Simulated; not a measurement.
Program: an electronic-structure code. Geometries: PBE0-D4/def2-TZVP. ΔE: electronic, gas phase. CCSD(T)/CBS is the MP2 limit (def2-TZVPP, def2-QZVPP) plus CCSD(T) − MP2 in def2-TZVPP, frozen cores. DFT in def2-TZVPP. B3LYP here is the variant with VWN-RPA as its local correlation; programs differ in this. HSE06 is defined as in plane-wave codes. Each species was taken in one conformer, which may not be the lowest.

`C=C(F)BC` + `CC(Cl)Cl` → `C=C(F)BCl` + `CC(C)Cl`  (formal exchange of groups at a B–C bond)

`C=C(F)BC`:

```xyz
11

C     0.667    1.259   -1.059
C    -0.509    0.673   -0.847
F    -1.556    1.082   -1.602
B    -0.804   -0.439    0.191
C     0.271   -1.039    1.139
H     1.526    0.959   -0.475
H     0.795    2.035   -1.806
H    -1.930   -0.846    0.248
H    -0.063   -0.932    2.178
H     0.323   -2.123    0.978
H     1.279   -0.630    1.055
```

`CC(Cl)Cl`:

Z-matrix (Å, degrees):
```
C
C 1 1.504
H 1 1.090 2 110.4
H 1 1.091 2 109.6 3 120.1
H 1 1.091 2 109.6 3 -120.1
Cl 2 1.777 1 110.8 3 61.5
Cl 2 1.777 1 110.8 3 -61.5
H 2 1.087 1 112.5 3 180.0
```

`C=C(F)BCl`:

Cartesian coordinates in Å:
```
C -1.155 0.311 0.559
C 0.155 0.326 0.317
F 0.939 1.147 1.038
B 0.807 -0.563 -0.759
Cl 2.517 -0.514 -1.044
H -1.609 0.938 1.318
H -1.787 -0.349 -0.020
H 0.132 -1.297 -1.409
```

`CC(C)Cl`:

Cartesian coordinates in Å:
```
C -0.812 0.017 1.004
C -0.198 -0.433 -0.301
C 0.899 0.482 -0.792
Cl 0.463 -2.100 -0.103
H -1.592 -0.671 1.332
H -0.053 0.077 1.786
H -1.255 1.009 0.877
H -0.970 -0.540 -1.065
H 0.493 1.484 -0.957
H 1.700 0.553 -0.052
H 1.325 0.123 -1.729
```

| level | ΔE (kJ/mol) | difference from CCSD(T)/CBS |
| --- | --- | --- |
| LDA (SPW92) | -119.9 | 3.7 |
| PBE-D4 | -118.2 | 5.4 |
| revPBE-D4 | -118.6 | 5.0 |
| BLYP-D4 | -117.2 | 6.4 |
| r2SCAN-D4 | -123.3 | 0.3 |
| PBE0-D4 | -122.4 | 1.2 |
| B3LYP-D4 | -120.9 | 2.7 |
| r2SCANh-D4 | -124.4 | -0.8 |
| HSE06-D4 | -122.4 | 1.2 |
| BHLYP-D4 | -125.5 | -1.9 |
| CAM-B3LYP-D4 | -122.4 | 1.2 |
| ωB97X-V | -121.9 | 1.7 |
| ωB97M-V | -121.7 | 1.9 |
| B2PLYP | -124.2 | -0.6 |
| PBE-QIDH | -127.4 | -3.8 |
| BLYP | -116.8 | 6.8 |
| r2SCAN | -123.2 | 0.4 |
| PBE0 | -122.3 | 1.3 |
| B3LYP | -120.7 | 2.9 |
| r2SCANh | -124.3 | -0.7 |
| r2SCAN0 | -125.8 | -2.2 |
| HSE06 | -122.3 | 1.3 |
| BHLYP | -125.7 | -2.1 |
| CAM-B3LYP | -122.3 | 1.3 |
| LC-ωPBE | -122.4 | 1.2 |
| RPA@PBE/def2-TZVPP | -126.0 | -2.4 |
| HF/def2-SVP | -144.0 | -20.4 |
| MP2/def2-SVP | -146.6 | -23.0 |
| CCSD/def2-SVP | -145.0 | -21.4 |
| CCSD(T)/def2-SVP | -145.4 | -21.8 |
| HF/def2-TZVPP | -130.8 | -7.2 |
| MP2/def2-TZVPP | -129.4 | -5.8 |
| SCS-MP2/def2-TZVPP | -127.6 | -4.0 |
| CCSD/def2-TZVPP | -127.7 | -4.1 |
| CCSD(T)/def2-TZVPP | -127.2 | -3.6 |
| MP2/def2-QZVPP | -127.2 | -3.6 |
| SCS-MP2/def2-QZVPP | -125.7 | -2.1 |
| HF/CBS(def2) | -130.3 | -6.7 |
| MP2/CBS(def2) | -125.8 | -2.2 |
| CCSD/CBS(def2) | -124.1 | -0.5 |
| CCSD(T)/CBS | -123.6 | 0 |

Largest T1 diagnostic among the species: 0.013.

At CCSD(T), def2-SVP lies −21.8 kJ/mol from the extrapolated value and def2-TZVPP −3.6 kJ/mol. Leaving LDA and LC-ωPBE aside and taking each functional with its dispersion term where it has one, the values spread over 10.3 kJ/mol, from PBE-QIDH to BLYP-D4. From PBE to PBE0 (25 % exact exchange), in def2-TZVPP and without D4, ΔE moves by −4.3 kJ/mol.

CCSD(T)/CBS has its own doubt, a few kJ/mol and more with outer-core shells, so smaller differences from it don't rank the levels.

Wall times of runs on species here (8 to 11 atoms): revPBE-D4/def2-TZVPP single point (4 runs), 0.95 to 3 s each; LC-wPBE/def2-TZVPP single point (4 runs), 1.2 to 3.6 s each; CAM-B3LYP-D4/def2-TZVPP single point (4 runs), 1.4 to 4.6 s each; r2SCANh-D4/def2-TZVPP single point (4 runs), 1.8 to 7 s each; MP2/def2-QZVPP single point (4 runs), 9 to 32 s each; PBE0-D4/def2-TZVP vibrational analysis (4 runs), 55 s to 3.4 min each. They ran on 2 to 4 threads of various AMD EPYC, Arm Neoverse and Intel Xeon processors. The hosts were shared, and the program was a development build.
